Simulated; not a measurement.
All-electron atom: Sg V in [Rn] 5f14 7p2 (not the ground configuration).

Method: scalar-relativistic Kohn-Sham, r2SCAN, spin-unpolarised, spherical densities, finite nucleus; meta-GGA in the generalised Kohn-Sham scheme; Fermi nuclear charge, rms radius 5.97 fm (estimated from 0.836 A^(1/3) + 0.57 fm); computed with a radial shooting solver on a logarithmic mesh with Libxc functionals.

Energy parts (Ry):
| part | energy |
|---|---|
| total | -80910.6457 |
| kinetic | 102514.7477 |
| electron-nucleus | -211176.3432 |
| Hartree | 28975.6421 |
| exchange-correlation | -1224.6924 |

Orbitals (lengths in bohr, moments of r in powers of bohr; <r^-3> diverges for s and p1/2):
orbital	occ.	eigenvalue (Ry)	<r^-3>	<r^4>
1s	2	-12194.92	-	8.802e-08
2s	2	-2423.304	-	0.00001112
2p	6	-1889.371	89280	0.00001217
3s	2	-642.8683	-	0.0003922
3p	6	-498.7506	22980	0.0005381
3d	10	-400.4158	2177	0.0004281
4s	2	-180.6918	-	0.007422
4p	6	-133.8312	6507	0.01133
4d	10	-96.17895	577.3	0.01386
4f	14	-59.67725	134.4	0.01326
5s	2	-46.65137	-	0.1153
5p	6	-31.45370	1742	0.2018
5d	10	-18.13082	133.7	0.3665
5f	14	-5.86514	20.05	1.288
6s	2	-10.40234	-	2.323
6p	6	-6.54683	316.8	5.458
7p	2	-2.31682	57.76	129.6

The highest occupied level is 7p at -31.522 eV. The electron density at the nucleus is 2.34e+07 e/bohr^3 (large components only). The density falls to 0.001 e/bohr^3 at r = 4.36 bohr. Summed over all electrons, <r^2> = 56.73 bohr^2, which gives a Langevin (diamagnetic) susceptibility term of -44.9 x 10^-6 cm^3/mol.

The calculation behind this needed 0.18 s of wall time on one thread (processor not recorded).
